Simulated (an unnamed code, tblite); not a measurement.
Cost and result up the ladder for Ti(OtBu)Cl3 (C₄H₉Cl₃OTi) (18 atoms). Charge 0, multiplicity 1. Geometry: PBE-D4/def2-SVP.

```xyz
18

Ti    0.1361   -1.0600    2.3260
O     0.4907   -0.4005    0.7639
C     0.0959    0.2081   -0.4876
C    -1.1232    1.0926   -0.1996
C     1.2939    1.0292   -0.9737
C    -0.2452   -0.9364   -1.4468
H    -1.4492    1.6066   -1.1256
H    -1.9661    0.4802    0.1779
H    -0.8787    1.8584    0.5625
H     1.5511    1.8172   -0.2389
H     1.0514    1.5152   -1.9394
H     2.1799    0.3808   -1.1196
H    -1.0519   -1.5659   -1.0223
H     0.6425   -1.5745   -1.6252
H    -0.5870   -0.5294   -2.4191
Cl    1.8346   -2.2740    3.0240
Cl   -1.6860   -2.2724    2.0654
Cl   -0.2887    0.6247    3.6781
```

The unnamed code on 2 threads of AMD EPYC 7R13 on a shared host and a share (18 GiB) of an NVIDIA H100 80GB HBM3. Times are rough, summed over both states, and most runs start from the orbitals of an earlier one. PBE0-D4/def2-TZVP serves as the yardstick here, not as an exact answer. The other state is a doublet.

The xTB rows come from tblite. HSE06 is defined as in plane-wave codes, on full-range PBE exchange.

Run but left out: PBE-D4/def2-TZVP (charge +1 doublet: an occupied level 0.02 eV above an empty one).

Raw xTB energies of ions are shifted by several eV.

```tsv
level	functions	wall time
GFN2-xTB	65	-
GFN1-xTB	74	-
HSE06-D4/def2-TZVP	365	18 s
PBE0-D4/def2-TZVP	365	23 s
```

(1) Estimate what each level gives for the vertical IE (eV).

Results:

(1) 
| level | vertical IE (eV) | difference from PBE0-D4/def2-TZVP (eV) |
| --- | --- | --- |
| GFN2-xTB | 13.91 | 3.43 |
| GFN1-xTB | 15.05 | 4.57 |
| HSE06-D4/def2-TZVP | 10.44 | -0.04 |
| PBE0-D4/def2-TZVP | 10.48 | 0.00 |
